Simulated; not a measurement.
```yaml
crystal:
  periodic: [false, false, false]
  atoms:
    - {symbol: C, position_ang: [-0.051455, -1.979314, 0.555106]}
    - {symbol: C, position_ang: [-0.555007, -0.778634, 0.315046]}
    - {symbol: B, position_ang: [-1.486989, 0.225289, -0.257232]}
    - {symbol: Cl, position_ang: [-2.945447, 0.628360, -1.072408]}
    - {symbol: C, position_ang: [-0.141474, 0.684557, 0.329615]}
    - {symbol: C, position_ang: [1.056772, 1.162930, -0.462250]}
    - {symbol: H, position_ang: [0.952468, -2.117945, 0.949865]}
    - {symbol: H, position_ang: [-0.629690, -2.878396, 0.363345]}
    - {symbol: H, position_ang: [-0.220035, 1.139991, 1.322744]}
    - {symbol: H, position_ang: [1.993151, 0.932161, 0.053132]}
    - {symbol: H, position_ang: [1.013971, 2.243137, -0.619999]}
    - {symbol: H, position_ang: [1.090635, 0.682664, -1.442964]}
basis:
  gaussian: {orbitals: cc-pVTZ}
hamiltonian: {xc: {name: M06-2X}}
output: {forces: true}
```

```sh
$ dft run in.yaml --threads 4 --pin off --events-out ev --progress --plain --max-ram 10444MiB
```

It prints (some lines left out):

```
Error: YAML parse error: error: line 18 column 19: hamiltonian.xc: no functional is named "M06-2X"; the names, which are not case-sensitive, are SVWN5, SPW92, PBE, PBE0, PBEsol, revPBE, revPBE0, RPBE, rPW86-PBE, HSE06, wPBEh, LC-wPBE, HISS, HF, BLYP, B3LYP, B3LYP5, BHLYP, CAM-B3LYP, r2SCAN, r2SCANh, r2SCAN0, r2SCAN50, B97, wB97, wB97X, wB97X-V, B97M-V, wB97M-V, B2PLYP, B2GP-PLYP, PBE0-DH, PBE-QIDH
16 | basis:
17 |   gaussian: {orbitals: cc-pVTZ}
18 | hamiltonian: {xc: {name: M06-2X}}
19 | output: {forces: true}
```

(1) What is wrong with this run?

Results:

(1) The method's name isn't one that the program takes here. The program refused the input.

HSE06 is defined as in plane-wave codes.
